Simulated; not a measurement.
All-electron atom: neutral francium in [Rn] 7s1.

All-electron calculation, scalar-relativistic Kohn-Sham, BLYP, spin-unpolarised, spherical densities, finite nucleus; Fermi nuclear charge, rms radius 5.6951 fm. Program: a radial shooting solver on a logarithmic mesh with Libxc functionals.

Energy parts (eV):
| part | energy |
|---|---|
| total | -659864.05 |
| kinetic | 759050.66 |
| electron-nucleus | -1656893.59 |
| Hartree | 249648.86 |
| exchange-correlation | -11669.98 |

Orbitals (lengths in bohr, moments of r in powers of bohr; r(max) is where P^2 peaks):
| orbital | occ. | eigenvalue (eV) | <r^4> | <r> | r(max) |
|---|---|---|---|---|---|
| 1s | 2 | -101317.4 | 2.624e-07 | 0.01480 | 0.008955 |
| 2s | 2 | -18537.01 | 0.00003690 | 0.06222 | 0.05253 |
| 2p | 6 | -15677.92 | 0.00003193 | 0.05718 | 0.04426 |
| 3s | 2 | -4572.349 | 0.001310 | 0.1605 | 0.1483 |
| 3p | 6 | -3766.147 | 0.001506 | 0.1635 | 0.1497 |
| 3d | 10 | -3003.984 | 0.001158 | 0.1484 | 0.1221 |
| 4s | 2 | -1105.667 | 0.02747 | 0.3503 | 0.3316 |
| 4p | 6 | -841.6668 | 0.03739 | 0.3751 | 0.3519 |
| 4d | 10 | -555.0424 | 0.04838 | 0.3914 | 0.3561 |
| 4f | 14 | -243.8821 | 0.06424 | 0.3972 | 0.3141 |
| 5s | 2 | -221.2862 | 0.5592 | 0.7498 | 0.7038 |
| 5p | 6 | -143.2489 | 0.9436 | 0.8475 | 0.7824 |
| 5d | 10 | -57.3328 | 2.347 | 1.035 | 0.9073 |
| 6s | 2 | -28.2151 | 17.91 | 1.761 | 1.578 |
| 6p | 6 | -11.9742 | 54.22 | 2.266 | 1.935 |
| 7s | 1 | -2.1135 | 1909 | 5.475 | 4.544 |

The highest occupied level is 7s at -2.113 eV. Summed over all electrons, <r^2> = 100.7 bohr^2, which gives a Langevin (diamagnetic) susceptibility term of -79.8 x 10^-6 cm^3/mol. The density falls to 0.001 e/bohr^3 at r = 4.91 bohr. For comparison, the ionisation energy in NIST's Atomic Spectra Database is 4.073 eV (measured). In exact Kohn-Sham theory the highest level is minus the ionisation energy, but local and semilocal functionals leave it too shallow, through self-interaction and a potential that decays too fast; potentials with the right tail come closer. The electron density at the nucleus is 4.461e+06 e/bohr^3 (large components only).

Beside tabulated values, note that spin-unpolarised runs miss the spin-polarisation part of the exchange energy of open shells, and scalar-relativistic runs lack spin-orbit coupling.

Time and hardware: the calculation behind this took 0.27 s (wall time) on one thread (processor not recorded).
